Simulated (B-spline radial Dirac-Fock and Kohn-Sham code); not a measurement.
## How the binding energies of Md³⁴⁺ add up

System: Md³⁴⁺, configuration [Kr] 4d10 4f14 5s2 5p5; nuclear rms radius 5.8921 fm (A = 258).

Input of the calculation (task.json; shells as n, l, electrons):

```json
{"items": [{
  "Z": 101,
  "q": 34,
  "cfg": [[1, 0, 2], [2, 0, 2], [2, 1, 6], [3, 0, 2], [3, 1, 6], [3, 2, 10], [4, 0, 2], [4, 1, 6], [4, 2, 10], [4, 3, 14], [5, 0, 2], [5, 1, 5]],
  "A": 258,
  "rrms": 5.8921,
  "do": ["binding"]
}]}
```

Launch: `python xray_run.py task.json out`

Model: Dirac-Fock (average of configuration) total-energy differences with a finite nucleus, the Breit interaction including its frequency dependence, and self-energy and vacuum-polarisation corrections. Program: a radial B-spline solver. Correlation and solid-state effects are left out. Energies are counted from the vacuum level. Subshells whose hole state is unreliable or did not converge are left out.

All terms are in eV, carry their sign (relaxation lowers the binding energy) and add up to the binding energy; ⟨r⟩ is the mean radius of the orbital in the initial state.

```
  subshell  −ε (Koopmans)  relaxation    Gaunt  retardation  self-energy  vacuum polarisation  binding energy  ⟨r⟩ (bohr)
    K (1s)       147758.0      -96.75  -742.21        72.52      -505.12               146.17        146632.6       0.012
   L1 (2s)        29706.5      -51.14   -95.74         7.80       -88.50                25.16         29504.1       0.049
L2 (2p1/2)        28757.6      -57.68  -159.16        13.71       -12.40                 4.20         28546.3       0.039
L3 (2p3/2)        22591.7      -49.51   -95.29        23.92        -8.26                -0.70         22461.9       0.050
   M1 (3s)         8589.7      -23.47   -20.37         1.80       -20.85                 6.00          8532.8       0.127
M2 (3p1/2)         8155.5      -25.24   -33.09         2.31        -3.50                 1.12          8097.1       0.119
M3 (3p3/2)         6683.2      -21.05   -19.43         5.11        -2.30                -0.22          6645.3       0.139
M4 (3d3/2)         6016.3      -24.85   -14.94         1.57         1.19                -0.25          5979.0       0.119
M5 (3d5/2)         5737.2      -23.53   -10.75         1.71         0.51                -0.23          5704.9       0.125
   N1 (4s)         3091.7       -6.17    -5.50         0.53        -5.83                 1.69          3076.4       0.273
N2 (4p1/2)         2887.8       -6.43    -8.74         0.62        -0.88                 0.30          2872.7       0.270
N4 (4d3/2)         2155.4       -5.28    -3.21         0.32         0.37                -0.08          2147.5       0.298
N5 (4d5/2)         2081.3       -4.82    -2.14         0.37         0.19                -0.08          2074.8       0.309
N6 (4f5/2)         1665.6       -5.85    -0.76         0.00         0.36                -0.07          1659.3       0.288
N7 (4f7/2)         1644.8       -5.59    -0.26         0.01         0.28                -0.06          1639.2       0.293
   O1 (5s)         1428.5       -0.75    -1.82         0.18        -1.85                 0.54          1424.8       0.525
 O2,3 (5p)         1247.3       -0.63    -1.95         0.38        -0.20                 0.01          1244.9       0.588
```

For the deepest level, K (1s), the Breit terms make up -0.457 % of the binding energy, QED -0.245 % and orbital relaxation -0.066 %.

Spin-orbit splittings: 2p 6084.4 eV, 3p 1451.7 eV, 3d 274.1 eV, 4d 72.72 eV, 4f 20.09 eV.

Going to the tabulated ground configuration of the next ion removes an electron from O2,3 (5p), computed at 1244.9 eV. NIST lists 1210 ± 60 eV as the ionisation energy of this species (theoretical), -34.88 eV from the computed value, within the stated uncertainty.
